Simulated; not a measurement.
Results of a calculation; reference values are marked as such.
Rn LXI, 26 electrons, occupied as [Ar] 3d8.

Code: a radial shooting solver on a logarithmic mesh with Libxc functionals. Model: Dirac Kohn-Sham, PBE, spin-unpolarised, spherical densities, point nucleus; open shells are shared between the two j in proportion to 2j + 1.

Energy parts (eV):
| part | energy |
|---|---|
| total | -554058.13 |
| kinetic | 670678.16 |
| electron-nucleus | -1299101.26 |
| Hartree | 81897.74 |
| exchange-correlation | -7532.76 |

Orbitals (lengths in bohr, moments of r in powers of bohr; <r^-3> diverges for s and p1/2; r(max) is where P^2 peaks; r(90%) holds 90 % of the orbital's charge):
orbital	occ.	eigenvalue (eV)	r(max)	r(90%)	<r^-3>	<r^4>	small-component weight
1s1/2	2	-102378.7	0.009112	0.0277	-	2.775e-07	1.09e-01
2s1/2	2	-21736.39	0.05352	0.0980	-	0.00003830	2.56e-02
2p1/2	2	-21079.19	0.03881	0.0853	-	0.00002228	2.56e-02
2p3/2	4	-18305.97	0.04695	0.0976	27950	0.00003791	2.22e-02
3s1/2	2	-7932.696	0.1485	0.232	-	0.001220	9.19e-03
3p1/2	2	-7652.160	0.1377	0.223	-	0.001031	9.12e-03
3p3/2	4	-6979.149	0.1531	0.244	7284	0.001475	8.20e-03
3d3/2	3.2	-6553.717	0.1176	0.217	1297	0.0009054	8.02e-03
3d5/2	4.8	-6408.603	0.1218	0.223	1038	0.001005	7.78e-03
4s1/2	0	-4018.870	0.3074	0.434	-	0.01563	4.39e-03
4p1/2	0	-3896.773	0.3007	0.430	-	0.01490	4.32e-03
4p3/2	0	-3653.047	0.3237	0.458	2731	0.01927	4.02e-03

The highest occupied level is 3d5/2 at -6408.6 eV. The density falls to 0.001 e/bohr^3 at r = 0.54 bohr. Summed over all electrons, <r^2> = 0.4579 bohr^2, which gives a Langevin (diamagnetic) susceptibility term of -0.363 x 10^-6 cm^3/mol. For comparison, the ionisation energy in NIST's Atomic Spectra Database is 6476 eV (theoretical). In exact Kohn-Sham theory the highest level is minus the ionisation energy, but local and semilocal functionals leave it too shallow, through self-interaction and a potential that decays too fast; potentials with the right tail come closer.

Beside tabulated values, note that spin-unpolarised runs miss the spin-polarisation part of the exchange energy of open shells.

Cost: the run behind this took 0.11 s of wall time on one thread (processor not recorded).
